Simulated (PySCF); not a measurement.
PySCF input file for silolane (C4H10Si), SMILES C1CC[SiH2]C1, ωB97X/def2-TZVP. Geometry: B3LYP-D3(BJ)/def2-SVP. Other conformers were not sampled.

```python
import numpy as np
from pyscf import gto, scf, dft, lo
from pyscf.data import radii
from pyscf.prop.polarizability import rks as pol

mol = gto.M(
    atom='''
    C    -0.27005655   -0.72073224    1.31661960
    C     0.27005655    0.72073224    1.31661961
    C    -0.13629687    1.40388332   -0.00976878
    Si    0.00000000    0.00000000   -1.29450260
    C     0.13629687   -1.40388332   -0.00976878
    H     0.08622742   -1.28322718    2.19579359
    H    -1.37226094   -0.68877240    1.39062368
    H    -0.08622742    1.28322716    2.19579360
    H     1.37226094    0.68877239    1.39062369
    H    -1.18621597    1.74029908    0.04156039
    H     0.47394417    2.29174226   -0.23456876
    H    -1.20403335   -0.10292506   -2.17299567
    H     1.20403335    0.10292507   -2.17299567
    H     1.18621597   -1.74029908    0.04156039
    H    -0.47394417   -2.29174226   -0.23456877
    ''',
    basis='def2-TZVP',
    charge=0,
    spin=0,
    symmetry=True,
    max_memory=1600,
    verbose=4,
)
mf = dft.RKS(mol, xc='wb97x').density_fit(auxbasis='def2-universal-jkfit')
mf.grids.level = 3
mf.conv_tol = 1e-10
mf.max_cycle = 100
mf.kernel()
mf.analyze()

# [left out here: the lines that compute and print the populations, bond orders and multipoles]
```

It prints:

```
PySCF version 2.14.0

[INPUT] verbose = 4
[INPUT] num. atoms = 15
[INPUT] num. electrons = 48
[INPUT] charge = 0
[INPUT] spin (= nelec alpha-beta = 2S) = 0
[INPUT] symmetry True subgroup None
[INPUT] Mole.unit = angstrom
[INPUT] Symbol           X                Y                Z      unit          X                Y                Z       unit  Magmom
[INPUT]  1 C     -0.270056550000  -0.720732240000   1.316619600000 AA   -0.510332917645  -1.361986542744   2.488050454234 Bohr   0.0
[INPUT]  2 C      0.270056550000   0.720732240000   1.316619610000 AA    0.510332917645   1.361986542744   2.488050473132 Bohr   0.0
[INPUT]  3 C     -0.136296870000   1.403883320000  -0.009768780000 AA   -0.257563755935   2.652954985645  -0.018460318771 Bohr   0.0
[INPUT]  4 Si     0.000000000000   0.000000000000  -1.294502600000 AA    0.000000000000   0.000000000000  -2.446255381537 Bohr   0.0
[INPUT]  5 C      0.136296870000  -1.403883320000  -0.009768780000 AA    0.257563755935  -2.652954985645  -0.018460318771 Bohr   0.0
[INPUT]  6 H      0.086227420000  -1.283227180000   2.195793590000 AA    0.162946208228  -2.424947925798   4.149448511176 Bohr   0.0
[INPUT]  7 H     -1.372260940000  -0.688772400000   1.390623680000 AA   -2.593197348038  -1.301591198159   2.627897897535 Bohr   0.0
[INPUT]  8 H     -0.086227420000   1.283227160000   2.195793600000 AA   -0.162946208228   2.424947888003   4.149448530073 Bohr   0.0
[INPUT]  9 H      1.372260940000   0.688772390000   1.390623690000 AA    2.593197348038   1.301591179262   2.627897916432 Bohr   0.0
[INPUT] 10 H     -1.186215970000   1.740299080000   0.041560390000 AA   -2.241623307885   3.288688636033   0.078537754730 Bohr   0.0
[INPUT] 11 H      0.473944170000   2.291742260000  -0.234568760000 AA    0.895624679634   4.330765219492  -0.443270713779 Bohr   0.0
[INPUT] 12 H     -1.204033350000  -0.102925060000  -2.172995670000 AA   -2.275293276343  -0.194500174754  -4.106366686166 Bohr   0.0
[INPUT] 13 H      1.204033350000   0.102925070000  -2.172995670000 AA    2.275293276343   0.194500193652  -4.106366686166 Bohr   0.0
[INPUT] 14 H      1.186215970000  -1.740299080000   0.041560390000 AA    2.241623307885  -3.288688636033   0.078537754730 Bohr   0.0
[INPUT] 15 H     -0.473944170000  -2.291742260000  -0.234568770000 AA   -0.895624679634  -4.330765219492  -0.443270732676 Bohr   0.0

nuclear repulsion = 236.27717863286
point group symmetry = C2
symmetry origin: [ 4.62592927e-18 -7.87385879e-10 -1.18107873e-09]
symmetry axis x: [ 1.00000000e+00  1.11146749e-09 -6.00525656e-10]
symmetry axis y: [ 1.11146749e-09 -1.00000000e+00  3.80768633e-10]
symmetry axis z: [6.00525656e-10 3.80768622e-10 1.00000000e+00]
num. orbitals of irrep A = 111
num. orbitals of irrep B = 110
number of shells = 97
number of NR pGTOs = 327
number of NR cGTOs = 221
basis = def2-TZVP
ecp = {}


[settings echo left out]
init E= -448.407671013008
HOMO (B) = -0.320722565592138  LUMO (B) = 0.0363808371094656  gap/eV = 9.71728
cycle= 1 E= -447.943759624858  delta_E= 0.464  |g|= 0.258  |ddm|= 2.64
HOMO (B) = -0.364235870518792  LUMO (B) = 0.101826988057603  gap/eV = 12.68222
cycle= 2 E= -447.958807326586  delta_E= -0.015  |g|= 0.146  |ddm|= 0.352
HOMO (B) = -0.388539759032557  LUMO (A) = 0.098954504279142  gap/eV = 13.26539
cycle= 3 E= -447.963694575363  delta_E= -0.00489  |g|= 0.041  |ddm|= 0.126
HOMO (B) = -0.381309114551511  LUMO (A) = 0.102491602316682  gap/eV = 13.16489
cycle= 4 E= -447.964185277499  delta_E= -0.000491  |g|= 0.0077  |ddm|= 0.056
HOMO (B) = -0.38247920668339  LUMO (A) = 0.102186318395564  gap/eV = 13.18842
cycle= 5 E= -447.964199006238  delta_E= -1.37e-05  |g|= 0.0018  |ddm|= 0.011
HOMO (B) = -0.382354060677407  LUMO (A) = 0.10231796348922  gap/eV = 13.18860
cycle= 6 E= -447.964200438495  delta_E= -1.43e-06  |g|= 0.000472  |ddm|= 0.00454
HOMO (B) = -0.382329781388487  LUMO (A) = 0.102322696907159  gap/eV = 13.18807
cycle= 7 E= -447.964200532557  delta_E= -9.41e-08  |g|= 0.000197  |ddm|= 0.001
HOMO (B) = -0.382343412758823  LUMO (A) = 0.102323544439752  gap/eV = 13.18846
cycle= 8 E= -447.96420054935  delta_E= -1.68e-08  |g|= 3.18e-05  |ddm|= 0.000426
HOMO (B) = -0.382343086248378  LUMO (A) = 0.10232267653425  gap/eV = 13.18843
cycle= 9 E= -447.964200550122  delta_E= -7.73e-10  |g|= 6.02e-06  |ddm|= 0.000114
HOMO (B) = -0.38234396392208  LUMO (A) = 0.102322087802268  gap/eV = 13.18844
cycle= 10 E= -447.964200550148  delta_E= -2.56e-11  |g|= 1.37e-06  |ddm|= 2.5e-05
HOMO (B) = -0.382343780830523  LUMO (A) = 0.102322116055376  gap/eV = 13.18843
Extra cycle  E= -447.964200550151  delta_E= -2.5e-12  |g|= 6.45e-07  |ddm|= 5.15e-06
converged SCF energy = -447.964200550151
**** SCF Summaries ****
Total Energy =                        -447.964200550150508
Nuclear Repulsion Energy =             236.277178632860142
One-electron Energy =                -1082.272923334877760
Two-electron Energy =                  398.031544151867138
Two-electron Coulomb Energy =          444.401713562352882
[...]
pop of  2 C 2py           1.15135
pop of  2 C 2pz           1.10581
pop of  2 C 3px           0.00148
pop of  2 C 3py           0.00189
pop of  2 C 3pz           0.00147
pop of  2 C 4px           0.00022
pop of  2 C 4py           0.00039
pop of  2 C 4pz           0.00061
pop of  2 C 3dxy          0.00067
pop of  2 C 3dyz          0.00148
pop of  2 C 3dz^2         0.00067
pop of  2 C 3dxz          0.00027
pop of  2 C 3dx2-y2       0.00122
pop of  2 C 4dxy          0.00054
pop of  2 C 4dyz          0.00017
pop of  2 C 4dz^2         0.00038
pop of  2 C 4dxz          0.00013
pop of  2 C 4dx2-y2       0.00020
pop of  2 C 4f-3          0.00027
pop of  2 C 4f-2          0.00010
pop of  2 C 4f-1          0.00055
pop of  2 C 4f+0          0.00010
pop of  2 C 4f+1          0.00014
pop of  2 C 4f+2          0.00010
pop of  2 C 4f+3          0.00043
pop of  3 Si 1s           1.99999
pop of  3 Si 2s           1.99969
pop of  3 Si 3s           1.04198
pop of  3 Si 4s           0.00224
pop of  3 Si 5s           0.00019
pop of  3 Si 2px          1.99985
pop of  3 Si 2py          1.99986
pop of  3 Si 2pz          1.99986
pop of  3 Si 3px          0.81957
pop of  3 Si 3py          0.68160
pop of  3 Si 3pz          0.75893
pop of  3 Si 4px          0.00639
pop of  3 Si 4py          0.00612
pop of  3 Si 4pz          0.00763
pop of  3 Si 5px          0.00055
pop of  3 Si 5py          0.00087
pop of  3 Si 5pz          0.00075
pop of  3 Si 6px          0.00005
pop of  3 Si 6py          0.00008
pop of  3 Si 6pz          0.00007
pop of  3 Si 3dxy         0.00157
pop of  3 Si 3dyz         0.00870
pop of  3 Si 3dz^2        0.00132
pop of  3 Si 3dxz         0.00918
pop of  3 Si 3dx2-y2      0.00859
pop of  3 Si 4dxy         0.00037
pop of  3 Si 4dyz         0.00167
pop of  3 Si 4dz^2        0.00052
pop of  3 Si 4dxz         0.00369
pop of  3 Si 4dx2-y2      0.00169
pop of  3 Si 4f-3         0.00006
pop of  3 Si 4f-2         0.00005
pop of  3 Si 4f-1         0.00010
pop of  3 Si 4f+0         0.00021
pop of  3 Si 4f+1         0.00004
pop of  3 Si 4f+2         0.00144
pop of  3 Si 4f+3         0.00012
pop of  4 C 1s            1.99991
pop of  4 C 2s            1.05098
pop of  4 C 3s            0.00119
pop of  4 C 4s            0.00185
pop of  4 C 5s            0.00014
pop of  4 C 2px           1.11846
pop of  4 C 2py           1.15135
pop of  4 C 2pz           1.10581
pop of  4 C 3px           0.00148
pop of  4 C 3py           0.00189
pop of  4 C 3pz           0.00147
pop of  4 C 4px           0.00022
pop of  4 C 4py           0.00039
pop of  4 C 4pz           0.00061
pop of  4 C 3dxy          0.00067
pop of  4 C 3dyz          0.00148
pop of  4 C 3dz^2         0.00067
pop of  4 C 3dxz          0.00027
pop of  4 C 3dx2-y2       0.00122
pop of  4 C 4dxy          0.00054
pop of  4 C 4dyz          0.00017
pop of  4 C 4dz^2         0.00038
pop of  4 C 4dxz          0.00013
pop of  4 C 4dx2-y2       0.00020
pop of  4 C 4f-3          0.00027
pop of  4 C 4f-2          0.00010
pop of  4 C 4f-1          0.00055
pop of  4 C 4f+0          0.00010
pop of  4 C 4f+1          0.00014
pop of  4 C 4f+2          0.00010
pop of  4 C 4f+3          0.00043
pop of  5 H 1s            0.89152
pop of  5 H 2s            0.00360
pop of  5 H 3s            0.00207
pop of  5 H 2px           0.00011
pop of  5 H 2py           0.00029
pop of  5 H 2pz           0.00051
pop of  6 H 1s            0.90086
pop of  6 H 2s            0.00334
pop of  6 H 3s            0.00201
pop of  6 H 2px           0.00083
pop of  6 H 2py           0.00006
pop of  6 H 2pz           0.00007
pop of  7 H 1s            0.89152
pop of  7 H 2s            0.00360
pop of  7 H 3s            0.00207
pop of  7 H 2px           0.00011
pop of  7 H 2py           0.00029
pop of  7 H 2pz           0.00051
pop of  8 H 1s            0.90086
pop of  8 H 2s            0.00334
pop of  8 H 3s            0.00201
pop of  8 H 2px           0.00083
pop of  8 H 2py           0.00006
pop of  8 H 2pz           0.00007
pop of  9 H 1s            0.88277
pop of  9 H 2s            0.00328
pop of  9 H 3s            0.00200
pop of  9 H 2px           0.00063
pop of  9 H 2py           0.00019
pop of  9 H 2pz           0.00009
pop of  10 H 1s           0.87836
pop of  10 H 2s           0.00336
pop of  10 H 3s           0.00204
pop of  10 H 2px          0.00023
pop of  10 H 2py          0.00049
pop of  10 H 2pz          0.00013
pop of  11 H 1s           1.10662
pop of  11 H 2s           0.00216
pop of  11 H 3s           0.00054
pop of  11 H 2px          0.00257
pop of  11 H 2py          0.00006
pop of  11 H 2pz          0.00133
pop of  12 H 1s           1.10662
pop of  12 H 2s           0.00216
pop of  12 H 3s           0.00054
pop of  12 H 2px          0.00257
pop of  12 H 2py          0.00006
pop of  12 H 2pz          0.00133
pop of  13 H 1s           0.88277
pop of  13 H 2s           0.00328
pop of  13 H 3s           0.00200
pop of  13 H 2px          0.00063
pop of  13 H 2py          0.00019
pop of  13 H 2pz          0.00009
pop of  14 H 1s           0.87836
pop of  14 H 2s           0.00336
pop of  14 H 3s           0.00204
pop of  14 H 2px          0.00023
pop of  14 H 2py          0.00049
pop of  14 H 2pz          0.00013
 [note: PySCF takes these on meta-Lowdin orbitals]
 ** Mulliken atomic charges  **
charge of    0C =     -0.18189
charge of    1C =     -0.18189
charge of    2C =     -0.44317
charge of    3Si =      0.63440
charge of    4C =     -0.44317
charge of    5H =      0.10190
charge of    6H =      0.09283
charge of    7H =      0.10190
charge of    8H =      0.09283
charge of    9H =      0.11103
charge of   10H =      0.11537
charge of   11H =     -0.11328
charge of   12H =     -0.11328
charge of   13H =      0.11103
charge of   14H =      0.11537
Dipole moment(X, Y, Z, Debye):  0.00000, -0.00000,  0.69133
Mulliken charges [-0.1813 -0.1813 -0.3874  0.3275 -0.3874  0.1085  0.1023  0.1085  0.1023
  0.1189  0.1259 -0.0507 -0.0507  0.1189  0.1259] spin [0. 0. 0. 0. 0. 0. 0. 0. 0. 0. 0. 0. 0. 0. 0.]
lowdin charges [-0.2805 -0.2805 -0.3779  0.3249 -0.3779  0.1298  0.1352  0.1298  0.1352
  0.1386  0.1325 -0.0402 -0.0402  0.1386  0.1325] spin [0. 0. 0. 0. 0. 0. 0. 0. 0. 0. 0. 0. 0. 0. 0.]
meta_lowdin charges [-0.1819 -0.1819 -0.4432  0.6344 -0.4432  0.1019  0.0928  0.1019  0.0928
  0.111   0.1154 -0.1133 -0.1133  0.111   0.1154] spin [0. 0. 0. 0. 0. 0. 0. 0. 0. 0. 0. 0. 0. 0. 0.]
IAO charges [-0.2401 -0.2401 -0.547   0.7904 -0.547   0.131   0.1212  0.131   0.1212
  0.139   0.144  -0.1432 -0.1432  0.139   0.144 ] spin [0. 0. 0. 0. 0. 0. 0. 0. 0. 0. 0. 0. 0. 0. 0.]
bond order C1-C2: Mayer 0.951, Wiberg (Lowdin) 1.204
bond order C1-C3: Mayer 0.003, Wiberg (Lowdin) 0.146
bond order C2-C3: Mayer 0.952, Wiberg (Lowdin) 1.220
bond order C1-Si4: Mayer 0.017, Wiberg (Lowdin) 0.177
bond order C2-Si4: Mayer 0.017, Wiberg (Lowdin) 0.177
bond order C3-Si4: Mayer 0.966, Wiberg (Lowdin) 1.090
bond order C1-C5: Mayer 0.952, Wiberg (Lowdin) 1.220
bond order C2-C5: Mayer 0.003, Wiberg (Lowdin) 0.146
bond order Si4-C5: Mayer 0.966, Wiberg (Lowdin) 1.090
bond order C1-H6: Mayer 0.976, Wiberg (Lowdin) 0.860
bond order C1-H7: Mayer 0.984, Wiberg (Lowdin) 0.850
bond order C2-H8: Mayer 0.976, Wiberg (Lowdin) 0.860
bond order C2-H9: Mayer 0.984, Wiberg (Lowdin) 0.850
bond order C3-H10: Mayer 0.958, Wiberg (Lowdin) 0.855
bond order C3-H11: Mayer 0.968, Wiberg (Lowdin) 0.870
bond order Si4-H12: Mayer 0.964, Wiberg (Lowdin) 0.931
bond order Si4-H13: Mayer 0.964, Wiberg (Lowdin) 0.931
bond order C5-H14: Mayer 0.958, Wiberg (Lowdin) 0.855
bond order C5-H15: Mayer 0.968, Wiberg (Lowdin) 0.870
dipole / D [ 0.     -0.      0.6913] traceless quadrupole (Buckingham) / D A [[ 0.7827 -0.1328 -0.    ]
 [-0.1328  1.3279 -0.    ]
 [-0.     -0.     -2.1106]]
ESP charges [-0.0415 -0.0415 -0.227   0.3575 -0.227   0.0187  0.0542  0.0187  0.0542
  0.074   0.0606 -0.1177 -0.1177  0.074   0.0606]
Isotropic polarizability 71.4691430166
Polarizability anisotropy 12.7139550911
```

The run converged.
